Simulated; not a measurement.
Ru3+, 41 electrons, occupied as [Ar] 3d10 4s1.75 4p6 4d5 4f0.25 (fractional occupations, a model configuration). Method: scalar-relativistic Kohn-Sham, HCTH/407, spin-polarised, spherical densities, finite nucleus; open shells are filled with parallel spins first (spin-orbit coupling, left out, can overturn this in heavy ions); Fermi nuclear charge, rms radius 4.4809 fm; computed with a radial shooting solver on a logarithmic mesh with Libxc functionals.

Normalised radial functions P(r) = r R(r), r in bohr:

| r | 4p up | 4p down |
|---|---|---|
| 0.005886 | 0.0141 | 0.0142 |
| 0.007978 | 0.0240 | 0.0242 |
| 0.01073 | 0.0398 | 0.0401 |
| 0.01442 | 0.0649 | 0.0654 |
| 0.01954 | 0.1042 | 0.1050 |
| 0.02628 | 0.1590 | 0.1602 |
| 0.03533 | 0.2300 | 0.2316 |
| 0.04788 | 0.3099 | 0.3121 |
| 0.06437 | 0.3682 | 0.3708 |
| 0.08654 | 0.3604 | 0.3629 |
| 0.1173 | 0.2263 | 0.2276 |
| 0.1577 | -0.0474 | -0.0483 |
| 0.212 | -0.3826 | -0.3859 |
| 0.2873 | -0.5797 | -0.5835 |
| 0.3863 | -0.4080 | -0.4084 |
| 0.5194 | 0.1387 | 0.1449 |
| 0.7039 | 0.7850 | 0.7931 |
| 0.9464 | 1.0888 | 1.0885 |
| 1.272 | 0.9167 | 0.9083 |
| 1.724 | 0.4947 | 0.4893 |
| 2.318 | 0.1698 | 0.1899 |
| 3.117 | 0.0333 | 0.0375 |
| 4.224 | 0.0030 | 0.0024 |
| 5.68 | 0.0001 | 0.0001 |
| 7.636 | 0.0000 | 0.0000 |
| 10.35 | 0.0000 | 0.0000 |
| 13.91 | 0.0000 | 0.0000 |

4p up: eigenvalue -85.697 eV, 2 radial nodes at r = 0.151, 0.487 bohr, <r> = 1.10 bohr, 90 % of the charge inside 1.62 bohr. 4p down: eigenvalue -80.426 eV, 2 radial nodes at r = 0.151, 0.486 bohr, <r> = 1.10 bohr, 90 % of the charge inside 1.63 bohr.

Empty levels of this run are not shown, since the potential may be unsettled where no density lies.

Timing: the calculation behind this took 0.32 s of wall time on one thread (processor not recorded).
